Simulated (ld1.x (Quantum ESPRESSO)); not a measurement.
**LDA (PZ) PAW dataset for lawrencium (Lr), scalar-relativistic all-electron reference.**

lawrencium (Lr), PAW, made with ld1.x (Quantum ESPRESSO) 7.5 (LDA (PZ), scalar-relativistic). Core [Xe] 4f14 5d10, reference 5f13 6s2 6p6 6d1 7s2 7p1. Waves: 6s (bound): rcut 1.60, rcutus 2.15 bohr; 7s (bound): rcut 1.60, rcutus 2.15 bohr; 6p (bound): rcut 2.45, rcutus 2.75 bohr; 7p (bound): rcut 2.45, rcutus 2.75 bohr; 6d (bound): rcut 2.65, rcutus 3.45 bohr; 6d channel at 0.45 Ry: rcut 2.65, rcutus 3.45 bohr; 5f (bound): rcut 1.05, rcutus 1.30 bohr; 5f channel at -0.8 Ry: rcut 1.05, rcutus 1.30 bohr. Local part: all-electron potential smoothed inside 1.25 bohr (lloc = -1). Core correction: Bessel-smoothed model core, default radius (core density twice the valence density). Augmentation charge: GAUSS, radius 0.85 bohr.

Poles of the logarithmic derivatives, all-electron (AE) and pseudo (PS). s: poles at 0.0, 4.2 (AE) and 0.0, 4.5 (PS) Ry. p: poles at -2.6, 1.2 (AE) and -2.6, 2.6 (PS) Ry. d: poles at -0.1, 3.0 (AE) and -0.1, 0.9 (PS) Ry. f: poles at 2.0 (AE) and 2.0 (PS) Ry. Test radius 3.75 bohr.

- Ghost test: ghost state, extra bound levels that the all-electron valence spectrum of the same l lacks: s at -187.6 eV (p, d not tested); a true bound ghost makes a file unfit for plane-wave use (spherical-Bessel basis up to 400 Ry, 20 bohr box)
- Configuration tests: 1 of 9 tests not solved or not reliable; not counted: 5f13 6s2 6p6 6d1 7s2 7p0 (solver errors, printed error -1.4 eV)
- Lowest eigenvalue of the overlap operator: -2.01 (d channel); it is negative, so in a basis up to 400 Ry S is not positive definite and the file is unfit for use

Note: ghost state, extra bound levels that the all-electron valence spectrum of the same l lacks: s at -187.6 eV (p, d not tested). A true bound ghost makes a file unfit for plane-wave use. Its overlap operator is not positive definite in a basis up to 400 Ry (lowest eigenvalue p -0.65, d -2.01), so the file is unfit for use: the generalised eigenproblem breaks down once the basis is large enough, and its test numbers describe a broken file.

The run behind this needed 5.8 s (wall time) on one thread (processor not recorded).
